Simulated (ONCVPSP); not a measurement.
## Cm (Z = 96): ONCV pseudisation with PBE, scalar-relativistic reference atom.

```
Element                 : Cm
Generator               : ONCVPSP 4.0.1
Type                    : optimised norm-conserving Vanderbilt (ONCV)
Functional              : PBE
Relativity              : scalar-relativistic
Frozen core             : [Xe] 4f14 5d10 6s2
Valence charge          : 16
Reference configuration : 5f7 6p6 6d1 7s2
Partial waves           : 7s: rc 3.30 bohr, ncon 5, nbas 9, qcut 2.5 1/bohr, 2 projectors, debl 3.5 Ha; 6p: rc 1.55 bohr, ncon 3, nbas 6, qcut 5.8 1/bohr, 2 projectors, debl 0.4 Ha; 6d: rc 4.00 bohr, ncon 4, nbas 9, qcut 4.3 1/bohr, 1 projector; 5f: rc 1.50 bohr, ncon 4, nbas 8, qcut 11.9 1/bohr, local
Local potential         : the f channel
Core correction         : polynomial model core, fcfact 0.5
```

All-electron outer shells of the reference configuration (PBE, scalar-relativistic, ld1.x):

```tsv
shell	level (eV)	outermost node (bohr)	outermost maximum (bohr)
6s	-56.05	0.72	1.23
6p	-25.95	0.82	1.49
5f	-6.80	0.40	0.91
7s	-4.53	1.60	3.23
6d	-2.01	0.98	2.25
```

(1) Does the generator finish with these settings?

Answers

(1) No. ONCVPSP 4.0.1 stopped with "ERROR pspot: first pseudo wave function has node, program will stop": the optimised pseudo-wave of the first projector has a node, so the radial equation cannot be inverted for a potential. It happened in the s channel.

Timing: the ONCVPSP run behind this lasted 0.67 s of wall time on one thread (processor not recorded).
